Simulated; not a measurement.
Reaction (formal exchange of groups at a Zn–O bond): `C[O][Zn][CH3]` + `[SiH3]Cl` → `[CH3][Zn][SiH2]Cl` + CH₃OH

Gas-phase electronic energies from the program, PBE0-D4/def2-TZVP geometries. CCSD(T)/CBS is the MP2 limit (def2-TZVPP, def2-QZVPP) plus CCSD(T) − MP2 in def2-TZVPP, frozen cores. This one scheme is used for every species. Functionals use def2-TZVPP. HSE06 is defined as in plane-wave codes. Scalar relativity is left out up to krypton. One conformer a species, not always the lowest.

| level | ΔE (kJ/mol) |
| --- | --- |
| PBE-QIDH | 16.8 |
| BLYP | 22.2 |
| HSE06 | 6.8 |
| CCSD(T)/def2-SVP | 27.2 |

(1) What does CCSD(T)/CBS give? (An estimate is asked.)

Largest T1 diagnostic among the species: 0.015.

Results:

(1) The calculation gave: +21.6 kJ/mol. The listed levels differ from it by -4.8, 0.6, -14.8, 5.6 kJ/mol.

Leaving LDA and LC-ωPBE aside and taking each functional with its dispersion term where it has one, the values, not all of them listed here, spread over 20.1 kJ/mol, from HSE06-D4 to B2PLYP. LDA lies +3.7 kJ/mol from PBE without D4. At CCSD(T), def2-SVP lies +5.6 kJ/mol from the extrapolated value and def2-TZVPP +2.1 kJ/mol. From r2SCAN to r2SCAN0 (25 % exact exchange), in def2-TZVPP and without D4, ΔE moves by −4.2 kJ/mol.

Wall times of runs on species here (5 to 10 atoms): CCSD(T)/def2-SVP single point (2 runs), 0.55 to 0.91 s each on 2 threads; PBE0-D4/def2-TZVP vibrational analysis (4 runs), 13 s to 2.1 min each on 2 to 4 threads, plus one NVIDIA H100 GPU for one of the runs. They ran on AMD EPYC 7R13 or virtual AMD Turin (where recorded). Some hosts and some GPUs were shared with other jobs. The program was a development build.
